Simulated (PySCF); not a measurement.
Results of a calculation; reference values are marked as such.
Ge2H6NO2

The system: Ge2H6NO2, a small molecule (built as: Ge site whose three back bonds go to OGeH3, OH, H; end group NH); neutral, doublet. The structure, one conformer, was relaxed in the gas phase by PBE0-D3(BJ)/def2-SVP. No frequency run checks that it is a minimum.

SMILES: [NH][GeH]([OH])[O][GeH3]

Coordinates in Å:
```
Ge1    -1.187    0.056    0.581
O2      0.469    0.590    0.868
Ge3     1.858    0.486   -0.248
O4     -1.825    0.746   -0.916
N5     -1.037   -1.767    0.248
H6     -2.050    0.573    1.732
H7      2.822   -0.586    0.289
H8      1.357    0.109   -1.658
H9      2.520    1.873   -0.259
H10    -1.579    0.221   -1.687
H11    -1.318   -2.330    1.064
```

EPR values by unrestricted B3LYP, IGLO-III on N O, def2-TZVP-core on Ge, pcH-1 on H (-core: s and p functions uncontracted, three tight s functions added).

(1) Predict g and the largest hyperfine couplings. Where does the spin sit?

(2) How do the isotropic couplings move with BHandHLYP?

Answers

(1) g = 2.0013, 2.0026, 2.0080. The spin sits on N5 (102 %, bonded to 1 Ge + 1 H) by Mulliken populations.
```csv
atom,isotope,isotropic (MHz),"dipolar, principal values (MHz)"
N5,14N,27.1,"-42.5, -40.9, 83.4"
H11,1H,-58.2,"-51.8, -8.5, 60.2"
O2,17O,-6.7,"-13.2, 6.5, 6.6"
Ge1,73Ge,16.0,"-0.8, -0.6, 1.4"
H6,1H,-7.6,"-3.1, -2.4, 5.5"
O4,17O,-0.8,"-6.7, 3.2, 3.6"
```

(2) N5 27.1 to 36.6 MHz, H11 -58.2 to -67.3 MHz, O2 -6.7 to -8.4 MHz, Ge1 16.0 to 18.3 MHz.

Hyperfine couplings lack scalar relativity, which matters from Cu on.

Run times: of two timed runs behind this (inputs of 11 atoms), the shorter needed 6.3 min of wall time and the longer 6.8 min, on one thread of Arm Neoverse V1. The hosts were shared with other jobs, which can slow a run.
